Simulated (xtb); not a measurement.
Input for xtb:
```
$ xtb mol.xyz --gfn 2 --chrg 1 --etemp 1000 --json

# file mol.xyz
13

C      2.36032587     0.21027198     0.09300496
O      1.14551794    -0.55820417     0.15594659
C     -0.00951576    -0.02715137     0.00403954
O     -0.22212090     1.23115050    -0.21869515
O     -0.99568903    -0.82311189     0.08402118
C     -2.34622995    -0.34687137    -0.06931354
H      2.39393837     0.96155530     0.88501374
H      3.15559100    -0.51563358     0.25805874
H      2.49053887     0.66328619    -0.89221433
H      0.55192752     1.82013155    -0.27546974
H     -2.58196553     0.38903115     0.69983258
H     -2.48650404     0.09427892    -1.05644025
H     -2.97267123    -1.22882050     0.04465250
```

Task: What does this run give for the HOMO-LUMO gap, partial charges in atom order, total energy (a free energy at this electronic temperature)?

Result: 
| Item | Value |
|---|---|
| HOMO-LUMO gap | 5.03 eV |
| partial charges in atom order | C1 -0.01, O2 -0.16, C3 0.48, O4 -0.30, O5 -0.12, C6 -0.01, H7 0.10, H8 0.15, H9 0.10, H10 0.39, H11 0.12, H12 0.12, H13 0.14 |
| total energy (a free energy at this electronic temperature) | -21.7494 Eh |
